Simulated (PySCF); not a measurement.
Intended: As2, triplet, geometry from GFN2-xTB (a higher spin typed on purpose: for a closed-shell molecule this is an excited state), B3LYP/def2-SVP in PySCF.

The PySCF input:
```python
from pyscf import gto, scf, dft

mol = gto.Mole()
mol.atom = '''
    As   -0.000000   -0.000000   -1.127166
    As    0.000000    0.000000    1.127166
'''
mol.basis = 'def2-svp'
mol.charge = 0
mol.spin = 2
mol.verbose = 5
mol.build()

mf = dft.UKS(mol)
mf.xc = 'b3lyp'
mf.max_cycle = 2
mf.kernel()
mf.analyze()
```

Output, abridged:

```
spin_pop of  0 As 5dz^2     0.00001
spin_pop of  0 As 5dxz      0.00005
spin_pop of  0 As 5dx2-y2   -0.00000
spin_pop of  1 As 1s        0.00000
spin_pop of  1 As 2s        0.00000
spin_pop of  1 As 3s        0.00001
spin_pop of  1 As 4s        0.00607
spin_pop of  1 As 5s       -0.00036
spin_pop of  1 As 2px       0.00000
spin_pop of  1 As 2py       0.00000
spin_pop of  1 As 2pz      -0.00000
spin_pop of  1 As 3px       0.00004
spin_pop of  1 As 3py       0.00002
spin_pop of  1 As 3pz      -0.00000
spin_pop of  1 As 4px       0.71591
spin_pop of  1 As 4py       0.28016
spin_pop of  1 As 4pz      -0.00576
spin_pop of  1 As 5px       0.00086
spin_pop of  1 As 5py       0.00043
spin_pop of  1 As 5pz       0.00002
spin_pop of  1 As 3dxy     -0.00004
spin_pop of  1 As 3dyz     -0.00001
spin_pop of  1 As 3dz^2    -0.00002
spin_pop of  1 As 3dxz     -0.00002
spin_pop of  1 As 3dx2-y2   -0.00004
spin_pop of  1 As 4dxy      0.00002
spin_pop of  1 As 4dyz      0.00066
spin_pop of  1 As 4dz^2     0.00006
spin_pop of  1 As 4dxz      0.00189
spin_pop of  1 As 4dx2-y2    0.00004
spin_pop of  1 As 5dxy     -0.00000
spin_pop of  1 As 5dyz      0.00002
spin_pop of  1 As 5dz^2     0.00001
spin_pop of  1 As 5dxz      0.00005
spin_pop of  1 As 5dx2-y2   -0.00000
 ** Mulliken Spin Density (per atom)  **
spin density of  0 As =      1.00000
spin density of  1 As =      1.00000
 ** Mulliken pop alpha/beta on meta-lowdin orthogonal AOs **
 ** Mulliken pop       alpha | beta **
In total            34.00000 | 32.00000
 ** Mulliken atomic charges   ( Nelec_alpha | Nelec_beta ) **
charge of  0As =      0.00000  (    17.00000     16.00000 )
charge of  1As =     -0.00000  (    17.00000     16.00000 )
Dipole moment(X, Y, Z, Debye):  0.00000, -0.00000, -0.00000
```

### Question
Diagnose this run.

### Answer
max_cycle is too small for the SCF. The run doesn't converge: `SCF not converged.`. Mend: leave the default of 50.
```diff
 mf.xc = 'b3lyp'
-mf.max_cycle = 2
 mf.kernel()
```
The mended run converges to -4471.22094 Eh.
